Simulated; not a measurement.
Program: an electronic-structure code.

input.yaml

```yaml
crystal:
  lattice:
    - [5.708267, 0.0, 0.0]
    - [0.0, 5.708267, 0.0]
    - [0.0, 0.0, 5.708267]
  atoms:
    - { symbol: O, position: [0.05056803, 0.629064, 0.57558572] }
    - { symbol: H, position: [0.06810199, 0.79471383, 0.60651498] }
    - { symbol: H, position: [0.18716387, 0.60038239, 0.47140088] }
    - { symbol: O, position: [0.66898157, 0.06989383, 0.2763029] }
    - { symbol: H, position: [0.81598154, 0.03595065, 0.17439788] }
    - { symbol: H, position: [0.55347883, -0.01796082, 0.2044303] }
    - { symbol: O, position: [0.7740314, 0.47645635, 1.16637469] }
    - { symbol: H, position: [0.84462626, 0.5015951, 1.30865885] }
    - { symbol: H, position: [0.6854013, 0.34063139, 1.15675074] }
    - { symbol: O, position: [0.42134341, 0.28556681, 0.64885898] }
    - { symbol: H, position: [0.45035838, 0.23482847, 0.47194498] }
    - { symbol: H, position: [0.35538774, 0.15477413, 0.74267202] }
    - { symbol: Zn, position: [0.0971376, 0.48065705, -0.09197314] }
    - { symbol: Cl, position: [1.02951362, 0.0728322, 0.86836743] }
    - { symbol: Cl, position: [0.30819132, 0.66247026, 0.15473366] }
basis:
  ecutwfc: 420.0
kpoints:
  mp_grid: { grid: [1, 1, 1] }
hamiltonian:
  xc: pbe
  dispersion: d3bj
scf:
  occupations: { method: fermi_dirac, width: 0.02 }
  lower_state_search: "off"
  max_iter: 67
md:
  timestep: 0.5
  n_steps: 25
  ensemble: npt_langevin
  temperature: 1000.0
  initial_velocities: maxwell_boltzmann
  seed: 722041
  friction: 0.005
  pressure: 1.0
  fix_cell: [angles]
  masses: [{ species: O, mass: 0.0 }]
```

Run as:

```bash
$ dft run input.yaml --threads 1 --pin off --max-ram 3072MiB --backend cpu --events-out ev --progress --plain --runs-dir out
```

**Question.** What does the program answer?

**Answer.** The input was rejected before any iteration.

```
Error: invalid value for `md.masses[].mass`: must be finite and > 0; got 0 u
```

Time and hardware: the PBE-D3(BJ) dynamics run behind this (15 atoms in its input) lasted 0.02 s of wall time on one thread of Arm Neoverse V2. The host was shared, and the program was a development build.
